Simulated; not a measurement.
Ligand exchange: MgH(CH3) + CH2BrCl → MgHCl + C2H5Br

Species: MgH(CH3), singlet; CH2BrCl (bromochloromethane) `ClCBr`, singlet; MgHCl `[MgH][Cl]`, singlet; C2H5Br (bromoethane) `CCBr`, singlet. The partners trade CH3 for Cl: Mg–CH3 and C–Cl bonds give way to Mg–Cl and C–CH3.

Shapes, held fixed at every level: PBE0-D4/def2-TZVP. Programs: an electronic-structure code. The zero-point and thermal change to 298 K, harmonic and unscaled (PBE0-D4/def2-TZVP), is +10.6 kJ/mol.

```tsv
level	kind	ΔH(298 K) (kJ/mol)	less CCSD(T)/def2-TZVPP	core time (sum over the molecules)
HF/def2-SVP	Hartree–Fock	-304.5	-54.4	–
BHLYP-D4/def2-TZVPP	global hybrid	-263.0	-12.9	13 s
PBE0-D4/def2-TZVPP	global hybrid	-248.2	+1.9	14 s
r2SCAN0-D4/def2-TZVPP	global hybrid	-260.1	-10.0	25 s
wB97X-V/def2-TZVPP	range-separated hybrid	-253.2	-3.1	37 s
B2PLYP/def2-TZVPP	double hybrid	-251.4	-1.3	22 s
CCSD/def2-SVP	coupled cluster or CI	-279.5	-29.4	–
CCSD(T)/def2-TZVPP	coupled cluster or CI	-250.1	0.0	87 s
```

The highest level, CCSD(T)/def2-TZVPP, gives ΔH(298 K) = -250.1 kJ/mol; the levels span -304.5 to -248.2. The column of differences is taken from that level and isn't an error. No measured value is set beside it here. Relativity is left out for Br unless named. Correlated rows may include outer-core shells of Br, Mg, which these sets cover unevenly. Core time is wall time times threads, on shared x86 and Arm servers, and rough.

Time and hardware: 32 timed runs behind this (inputs of 3 to 8 atoms) took 0.25 to 60 s of wall time each (median 1.7 s), on 2 to 4 threads of Arm Neoverse V1 or Arm Neoverse V2 (where recorded). For example: CCSD(T)/def2-SVP single point (4 runs), 0.25 to 2.2 s each; PBE0-D4/def2-TZVP vibrational analysis (4 runs), 3.8 to 60 s each. Each time covers all that its run computed. Some hosts were shared, and the program was a development build.
